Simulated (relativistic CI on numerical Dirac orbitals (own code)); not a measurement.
# Energy levels of Fr67+

These numbers are calculated, not measured: Dirac-Coulomb-Breit CI, KLI orbitals optimised for each configuration, model QED (radiative potential, 1s self-energy scaled to tabulated hydrogen-like ionisation energies), unscaled Slater integrals (own radial code, finite nucleus).

CI space (outside the closed core [Ne]): 3s²3p⁶3d², 3s²3p⁵3d³, 3s3p⁶3d³, 3s²3p⁶3d4s, 3s²3p⁶3d4p, 3s²3p⁶3d4d, 3s²3p⁵3d²4s, 3s²3p⁶3d4f, 3s²3p⁵3d²4p, 3s²3p⁵3d²4d, 3s3p⁶3d²4s, 3s²3p⁶4s², 3p⁶3d³4p, 3s²3p⁶4s4p, 3s3p⁶3d²4p, 3s²3p⁶3d5s, 3s²3p⁶3d5d, 3s²3p⁶3d5g, 3p⁶3d⁴, 3p⁵3d⁵, 3p⁵3d⁴4s, 3p⁶3d³4s, 3p⁵3d³4s², 3s²3p⁶4s4d, 3s²3p⁵4s²4d, 3s²3p⁶4p², 3s²3p⁵4s4p², 3s3p⁶3d4s², 3s3p⁶4s²4p, 3s3p⁶4s²4d. Double excitations out of closed p, d and f shells are left out; levels of such configurations are missing from the list, as are those of other unlisted configurations, and high levels can miss mixing partners. These lack a partner that the ground configuration has and come out too high: 3s²3p⁵3d²4p, 3s²3p⁵3d²4d.

The lowest level is 3s²3p⁶3d² ³F2, with 71 % of that term; Hund's rules for 3s²3p⁶3d² give ³F with J = 2, in agreement.

```
No.  Configuration  Term  J   E (eV)    %         jj configuration (%)
  1      3s²3p⁶3d²    ³F  2    0.000   71                3d3/2^2 (100)
  2      3s²3p⁶3d²    ³P  0   30.734   66                3d3/2^2 (100)
  3      3s²3p⁶3d²    ³F  3  157.199  100            3d3/2 3d5/2 (100)
  4      3s²3p⁶3d²    ³P  2  170.287   50            3d3/2 3d5/2 (100)
  5      3s²3p⁶3d²    ¹G  4  174.450   75            3d3/2 3d5/2 (100)
  6      3s²3p⁶3d²    ³P  1  177.068  100            3d3/2 3d5/2 (100)
  7      3s²3p⁶3d²    ³F  4  324.309   75                3d5/2^2 (100)
  8      3s²3p⁶3d²    ¹D  2  335.602   47                3d5/2^2 (100)
  9     3p⁵3d³(2D)   ³D°  2  339.317   28         3p3/2^3 3d3/2^3 (99)
 10     3p⁵3d³(4F)   ⁵D°  1  347.292   24         3p3/2^3 3d3/2^3 (97)
 11     3p⁵3d³(2D)   ³P°  0  351.102   49         3p3/2^3 3d3/2^3 (99)
 12     3p⁵3d³(2D)   ³F°  3  351.936   25         3p3/2^3 3d3/2^3 (99)
 13      3s²3p⁶3d²    ¹S  0  366.301   66                3d5/2^2 (100)
 14     3p⁵3d³(4F)   ⁵F°  3  484.556   38   3p3/2^3 3d3/2^2 3d5/2 (99)
 15     3p⁵3d³(4F)   ⁵G°  4  491.596   34   3p3/2^3 3d3/2^2 3d5/2 (99)
 16     3p⁵3d³(4P)   ⁵S°  2  493.729   25   3p3/2^3 3d3/2^2 3d5/2 (99)
 17     3p⁵3d³(4F)   ⁵D°  2  498.209   41   3p3/2^3 3d3/2^2 3d5/2 (98)
 18     3p⁵3d³(4F)   ⁵D°  1  499.833   40   3p3/2^3 3d3/2^2 3d5/2 (99)
 19     3p⁵3d³(2G)   ³H°  6  501.103   42  3p3/2^3 3d3/2^2 3d5/2 (100)
 20     3p⁵3d³(2F)   ³G°  5  501.442   33   3p3/2^3 3d3/2^2 3d5/2 (99)
 21     3p⁵3d³(4F)   ³G°  3  503.061   42   3p3/2^3 3d3/2^2 3d5/2 (99)
 22     3p⁵3d³(4F)   ⁵D°  0  503.135   40   3p3/2^3 3d3/2^2 3d5/2 (98)
 23     3p⁵3d³(2G)   ³F°  4  503.874   28   3p3/2^3 3d3/2^2 3d5/2 (99)
 24     3p⁵3d³(4F)   ³G°  4  511.563   36   3p3/2^3 3d3/2^2 3d5/2 (99)
 25     3p⁵3d³(4P)   ³D°  2  514.119   33   3p3/2^3 3d3/2^2 3d5/2 (99)
 26     3p⁵3d³(2P)   ³S°  1  515.310   32   3p3/2^3 3d3/2^2 3d5/2 (99)
 27     3p⁵3d³(2G)   ³G°  3  515.864   26   3p3/2^3 3d3/2^2 3d5/2 (98)
 28     3p⁵3d³(2G)   ¹H°  5  521.210   32   3p3/2^3 3d3/2^2 3d5/2 (99)
 29     3p⁵3d³(2D)   ³F°  4  537.955   44   3p3/2^3 3d3/2^2 3d5/2 (98)
 30     3p⁵3d³(2D)   ³P°  2  543.040   28   3p3/2^3 3d3/2^2 3d5/2 (98)
```

Energies count from the lowest computed level; ° marks odd parity. Percentages are summed over parent terms; the parents shown are those of the largest component, closed shells are left out there. Filled j subshells are mostly left out of the jj labels.

The mean weight of the leading LS term, summed over parents, in these 30 levels is 46 %, and that of the leading jj configuration (from the same eigenvectors) 99 %, so jj coupling describes them better and the LS labels are nominal.

At this charge energies of transitions that change n are usually good to better than 1 %, and those within a shell (Δn = 0) to a few per cent.

LS names give the leading component of a level, which can be under half, so a name can repeat, a term be missing and a line seem to break the LS rules.

Time and hardware: the run behind this needed 2.8 s (wall time) on one thread of Arm Neoverse V2. The host was shared, so the time is rough.
